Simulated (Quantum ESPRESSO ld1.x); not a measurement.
Ra XXXIII, configuration [Kr] 4d10 4f10. All-electron calculation, Dirac Kohn-Sham, revPBE, spin-unpolarised, spherical densities, point nucleus; open shells are shared between the two j in proportion to 2j + 1. Program: ld1.x of Quantum ESPRESSO 7.5.

Unscreened Slater integrals over Kohn-Sham orbitals (hartree). Large and small components are both included.

integral           value
F0(4f7/2,4f7/2)   2.5597
F2(4f7/2,4f7/2)   1.3452
F4(4f7/2,4f7/2)  0.87499
F6(4f7/2,4f7/2)  0.63921
F0(4f7/2,4f5/2)   2.5745
F2(4f7/2,4f5/2)   1.3509
F4(4f7/2,4f5/2)  0.87819
G2(4f7/2,4f5/2)   1.3392
G4(4f7/2,4f5/2)  0.87091
G6(4f7/2,4f5/2)  0.63620
F0(4f7/2,4d5/2)   2.4739
F2(4f7/2,4d5/2)   1.2359
F4(4f7/2,4d5/2)  0.80291
G1(4f7/2,4d5/2)   1.3152
G3(4f7/2,4d5/2)  0.89028
G5(4f7/2,4d5/2)  0.64892
F0(4f7/2,4d3/2)   2.5074
F2(4f7/2,4d3/2)   1.2577
G3(4f7/2,4d3/2)  0.91234
G5(4f7/2,4d3/2)  0.66323
F0(4f7/2,4p3/2)   2.4828
F2(4f7/2,4p3/2)   1.2531
G2(4f7/2,4p3/2)   1.0171
G4(4f7/2,4p3/2)  0.73803
F0(4f5/2,4f5/2)   2.5897
F2(4f5/2,4f5/2)   1.3570
F4(4f5/2,4f5/2)  0.88176
F0(4f5/2,4d5/2)   2.4868
F2(4f5/2,4d5/2)   1.2366
F4(4f5/2,4d5/2)  0.80155
G1(4f5/2,4d5/2)   1.3040
G3(4f5/2,4d5/2)  0.88315
G5(4f5/2,4d5/2)  0.64381
F0(4f5/2,4d3/2)   2.5210
F2(4f5/2,4d3/2)   1.2592
G1(4f5/2,4d3/2)   1.3581
G3(4f5/2,4d3/2)  0.91414
F0(4f5/2,4p3/2)   2.4957
F2(4f5/2,4p3/2)   1.2537
G2(4f5/2,4p3/2)   1.0094
G4(4f5/2,4p3/2)  0.73304
F0(4d5/2,4d5/2)   2.4324
F2(4d5/2,4d5/2)   1.2418
F4(4d5/2,4d5/2)  0.84128
F0(4d5/2,4d3/2)   2.4626
F2(4d5/2,4d3/2)   1.2538
G2(4d5/2,4d3/2)   1.2457
G4(4d5/2,4d3/2)  0.84420
F0(4d5/2,4p3/2)   2.4392
F2(4d5/2,4p3/2)   1.2519
G1(4d5/2,4p3/2)   1.5599
G3(4d5/2,4p3/2)  0.99511
F0(4d3/2,4d3/2)   2.4945
F2(4d3/2,4d3/2)   1.2686
F0(4d3/2,4p3/2)   2.4692
F2(4d3/2,4p3/2)   1.2626
G1(4d3/2,4p3/2)   1.5535
G3(4d3/2,4p3/2)  0.99419
F0(4p3/2,4p3/2)   2.4517
F2(4p3/2,4p3/2)   1.2776

Timing: the run behind this took 0.83 s (wall time) on one thread (processor not recorded).
